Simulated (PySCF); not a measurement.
Compound: C2H6F3GeN.
SMILES with atom numbers: `[NH2:1][CH2:2][GeH2:3][C:4]([F:5])([F:6])[F:7]` (hydrogens: H8, H9 on N1; H10, H11 on C2; H12, H13 on Ge3)

Cartesian coordinates in Å at the GFN2-xTB level; atoms count from 1:
```xyz
13
C2H6F3GeN angstrom
N      1.644    0.392    1.099
C      1.380    0.535   -0.305
Ge    -0.222   -0.493   -1.035
C     -1.746   -0.141    0.233
F     -2.915   -0.660   -0.178
F     -1.500   -0.672    1.452
F     -1.961    1.174    0.438
H      1.827   -0.572    1.356
H      0.881    0.739    1.669
H      2.264    0.220   -0.861
H      1.212    1.593   -0.524
H     -0.111   -1.996   -0.969
H     -0.757   -0.119   -2.393
```

The closed-shell SCF was solved with PySCF and density fitting under several settings on one GFN2-xTB geometry (grid level 2 and gas phase unless stated).

```csv
settings,basis functions,SCF cycles,E (Eh),HOMO (eV),LUMO (eV),dipole (D)
PBE0/pcSseg-1,173,11,-2510.1376,-6.79,0.51,2.20
PBE0/def2-SVPD,215,11,-2509.8382,-6.90,0.13,2.33
```

Problem. Estimate the rows for these settings: (1) revPBE/6-31G, start guess huckel; (2) revPBE/3-21G, damping 0.3 at the start, DIIS from the seventh cycle; (3) PBE0/pcSseg-1, IEF-PCM acetone, fitting basis def2-qzvpp-jkfit.

Solution. 
```
                                                           settings  basis functions  SCF cycles      E (Eh)  HOMO (eV)  LUMO (eV)  dipole (D)
                                   revPBE/6-31G, start guess huckel               93          15  -2510.3114      -4.99      -0.16        1.95
revPBE/3-21G, damping 0.3 at the start, DIIS from the seventh cycle               88          16  -2498.3507      -4.59       0.26        1.53
     PBE0/pcSseg-1, IEF-PCM acetone, fitting basis def2-qzvpp-jkfit              173          10  -2510.1461      -6.57       0.87        2.62
```

Problem. Over all rows, what range does the HOMO–LUMO gap span?

Solution. From 4.83 eV (revPBE/6-31G, start guess huckel) to 7.44 eV (PBE0/pcSseg-1, IEF-PCM acetone, fitting basis def2-qzvpp-jkfit). The functional of the narrowest has no exact exchange, that of the widest 25 % exact exchange.

Problem. And the dipole moment?

Solution. From 1.53 D (revPBE/3-21G, damping 0.3 at the start, DIIS from the seventh cycle) to 2.62 D (PBE0/pcSseg-1, IEF-PCM acetone, fitting basis def2-qzvpp-jkfit); the largest is 1.71 times the smallest, and the median is 2.20 D.

Problem. Compare two rows with the functional revPBE: revPBE/3-21G, damping 0.3 at the start, DIIS from the seventh cycle and revPBE/6-31G, start guess huckel. Which energy is lower, and by how much?

Solution. revPBE/6-31G, start guess huckel (93 functions) lies 11.9607 Eh or 7505 kcal/mol below revPBE/3-21G, damping 0.3 at the start, DIIS from the seventh cycle (88 functions).

Cycle counts include a coarse-grid stage where the run had one. Geometry: GFN2-xTB, one conformer.

Timing: 5 timed runs behind this (inputs of 13 atoms) took 15 to 43 s of wall time each (median 21 s), on one thread of Arm Neoverse V1. Among them: revPBE/3-21G indirect spin-spin coupling, 15 s; PBE0/pcSseg-1 NMR shielding (2 runs), 21 to 29 s each; TDDFT PBE0/def2-SVPD, 43 s. Each time covers all that its run computed. The hosts were shared with other jobs, which can slow a run.
